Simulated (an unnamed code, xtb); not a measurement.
Ligand exchange: HBr + C3H9Al → CH4 + C2H6AlBr

Species: HBr, singlet; C3H9Al `C[CH2][AlH][CH3]`, singlet; CH4 (methane) `C`, singlet; C2H6AlBr `C[CH2][AlH][Br]`, singlet. The partners trade Br for CH3: H–Br and Al–CH3 bonds give way to H–CH3 and Al–Br.

Shapes, held fixed at every level: PBE0-D4/def2-TZVP. Flexible molecules stand in one conformer, not always the lowest. Programs: unnamed code, xtb 6.7.1. The zero-point and thermal change to 298 K, harmonic and unscaled (PBE0-D4/def2-TZVP), is +11.8 kJ/mol.

```tsv
level	kind	ΔH(298 K) (kJ/mol)	less CCSD(T)/def2-TZVPP	core time (sum over the molecules)
GFN2-xTB	semi-empirical	-225.5	-56.1	–
B3LYP-D4/def2-TZVPP	global hybrid	-170.1	-0.7	27 s
BHLYP-D4/def2-TZVPP	global hybrid	-178.3	-8.9	18 s
r2SCAN0-D4/def2-TZVPP	global hybrid	-175.9	-6.5	27 s
wB97M-V/def2-TZVPP	range-separated hybrid	-169.4	0.0	59 s
MP2/def2-SVP	perturbation theory	-177.8	-8.4	–
CCSD(T)/def2-SVP	coupled cluster or CI	-172.1	-2.7	24 s
CCSD(T)/def2-TZVPP	coupled cluster or CI	-169.4	0.0	8.3 min
```

The highest level, CCSD(T)/def2-TZVPP, gives ΔH(298 K) = -169.4 kJ/mol; the levels span -225.5 to -169.4. The column of differences is taken from that level and isn't an error. No measured value is set beside it here. Relativity is left out for Br. Outer-core shells of Br are correlated, in sets that cover them unevenly. Core time is wall time times threads, on shared x86 and Arm servers, and rough.

Run times: 49 timed runs behind this, on 1 to 4 threads of various AMD EPYC, Arm Neoverse and Intel Xeon processors (where recorded). Of these: PBE0-D4/def2-TZVP vibrational analysis in the unnamed code (4 runs, 2 to 13 atoms), 1.7 s to 2 min each on 2 to 4 threads. Each time covers all that its run computed. Some hosts were shared, and the unnamed code was a development build.
